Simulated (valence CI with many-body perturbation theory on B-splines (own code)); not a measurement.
The numbers below are computed, except where a source is named.
# Sensitivity of CI+MBPT for No XXXI

Level of theory: configuration interaction combined with many-body perturbation theory (CI+MBPT): four valence electrons over a frozen Dirac-Fock core [Xe] 4f14, a basis of 6 s, 6 p, 5 d, 5 f, 1 g functions for each j, with the one-electron correlation potential Σ1 (screened to all orders), the two-electron term Σ2, the three-electron term Σ3, Breit, model QED; selected single and double excitations, second order for the rest, scaled by the run's own slope (own B-spline code, finite nucleus).

The last digits are not significant, and no measured levels were compared; by estimate large intervals hold to a few tenths of a per cent, small ones and those within an open d or f shell to about a per cent. Only levels of the ground parity were solved; by the run's estimate the other parity begins above the list, which can be wrong where configurations are misplaced.

The reference run has the lowest level (5d3/2^4) J=0 and an ionisation energy of 935.354 eV. Its largest variational space holds 8310 state functions.

Levels are named by their leading jj configuration (3d3/2^4 stands for four electrons in 3d with j = 3/2), which in mixed levels can hold well under half, so a name can repeat and another be missing. Letters in brackets count levels of one name in rising energy.

Changed runs:
A. QED terms on → off
B. orbitals per symmetry with explicit Σ2 and valence Breit (the others get mean screening factors) 5 → 4
C. factor on the speed of light 1 → 10; QED terms on → off
D. cutoff of virtual states (hartree) 20808 → 192.67 (bad on purpose)

Excitation energies of the reference run in cm⁻¹, and shifts in cm⁻¹:

| Level | Reference | A | B | D |
| --- | --- | --- | --- | --- |
| (5d3/2^3 5d5/2) J=1 | 153882 | -406 | -4.6 | -103 |
| (5d3/2^3 5d5/2) J=4 | 182833 | -406 | +7.9 | -100 |
| (5d3/2^3 5d5/2) J=2 | 187246 | -419 | -2.3 | -104 |
| (5d3/2^3 5d5/2) J=3 | 194228 | -414 | +3.8 | -102 |
| (5d3/2^2 5d5/2^2) J=0 [a] | 328100 | -811 | +11 | -208 |
| (5d3/2^2 5d5/2^2) J=2 [a] | 328220 | -801 | +1.4 | -204 |
| (5d3/2^2 5d5/2^2) J=4 [a] | 336254 | -814 | +5.4 | -206 |
| (5d3/2^2 5d5/2^2) J=3 [a] | 338309 | -814 | +2.4 | -205 |
| (5d3/2^2 5d5/2^2) J=5 | 349260 | -811 | +10 | -202 |
| (5d3/2^2 5d5/2^2) J=1 | 357454 | -818 | +6.2 | -207 |
| (5d3/2^2 5d5/2^2) J=6 | 357927 | -812 | +11 | -200 |
| (5d3/2^2 5d5/2^2) J=3 [b] | 364798 | -808 | +8.6 | -202 |
| Ionisation energy (eV) | 935.354 | -0.089 | +0.010 | -0.222 |

Run C ends with another lowest level, (5d3/2^2 5d5/2^2) J=0, and an ionisation energy of 926.576 eV.

Cost: 5 timed runs behind this took 50 to 62 s of wall time each (median 60 s), on one thread of Intel Xeon Platinum 8375C (Ice Lake). The hosts were shared, so the times are rough.
